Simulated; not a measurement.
Values are calculated unless marked as measured or tabulated.
Es IV, configuration [Rn] 5f10. Code: a radial shooting solver on a logarithmic mesh with Libxc functionals. Model: scalar-relativistic Kohn-Sham, LB94 model potential, spin-polarised, spherical densities, finite nucleus; open shells are filled with parallel spins first (spin-orbit coupling, left out, can overturn this in heavy ions); Fermi nuclear charge, rms radius 5.85 fm (estimated from 0.836 A^(1/3) + 0.57 fm).

X-ray form factor f0, the Fourier transform of the density (f0(0) = 96):

sin(theta)/lambda (1/angstrom)  f0 (electrons)
0.05                                    95.123
0.1                                     92.635
0.15                                    88.916
0.2                                     84.456
0.25                                    79.717
0.3                                     75.051
0.4                                     66.663
0.5                                     59.777
0.6                                     54.127
0.8                                     45.329
1                                       38.763
1.25                                    32.495
1.5                                     27.461
2                                       19.916

Cost: the run behind this took 2.3 s of wall time on one thread (processor not recorded).
